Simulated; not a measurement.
Reaction (ligand exchange at the Sn–N bond): `C[NH][SnH]([F])[O]C` + silanol → `C[O][SnH]([F])[O][SiH3]` + CH₃NH₂

Calculated with an electronic-structure code (gas phase, PBE0-D4/def2-TZVP geometries, no zero-point term in ΔE). CCSD(T)/CBS adds triple-zeta CCSD(T) − MP2 to the extrapolated MP2 energy (def2 sets, frozen cores). Functionals use def2-TZVPP. B3LYP here is the variant with VWN-RPA as its local correlation; programs differ in this. Elements past krypton have def2 core potentials. For Sn outer-core shells are correlated without core-valence functions, which leaves a few kJ/mol of doubt a bond. Each species was taken in one conformer, which may not be the lowest.

(1) Is it downhill or uphill in electronic energy at CCSD(T)/CBS, and by how much? (Estimate.)

(2) What do these levels give: r2SCAN-D4, PBE0-D4, B3LYP-D4, ωB97M-V, PBE, r2SCAN, PBE0, MP2/def2-TZVPP, CCSD/def2-TZVPP, CCSD(T)/def2-TZVPP, MP2/def2-QZVPP, HF/CBS(def2)? (Best estimate.)

Largest T1 diagnostic among the species: 0.014.

Results:

(1) The program gave: Downhill: ΔE = -45.5 kJ/mol.

(2) Computed: r2SCAN-D4 -46.2, PBE0-D4 -42.6, B3LYP-D4 -46.4, ωB97M-V -44.9, PBE -40.2, r2SCAN -46.0, PBE0 -41.9, MP2/def2-TZVPP -42.4, CCSD/def2-TZVPP -45.9, CCSD(T)/def2-TZVPP -44.6, MP2/def2-QZVPP -43.6, HF/CBS(def2) -59.9 kJ/mol.

In def2-TZVPP, CCSD(T) changes the Hartree–Fock value by +12.8 kJ/mol (the triples alone add +1.2 kJ/mol) and MP2 changes it by +15.0 kJ/mol.

Wall times of runs on species here (6 to 14 atoms): PBE0-D4/def2-TZVPP single point (4 runs), 1 to 4.8 s each on 2 threads, plus one NVIDIA H100 GPU for 2 of the runs; PBE0-D4/def2-TZVP vibrational analysis (2 runs), 22 to 25 s each on 2 threads. The processor was AMD EPYC 7R13 (where recorded). Some hosts and some GPUs were shared, and the program was a development build.
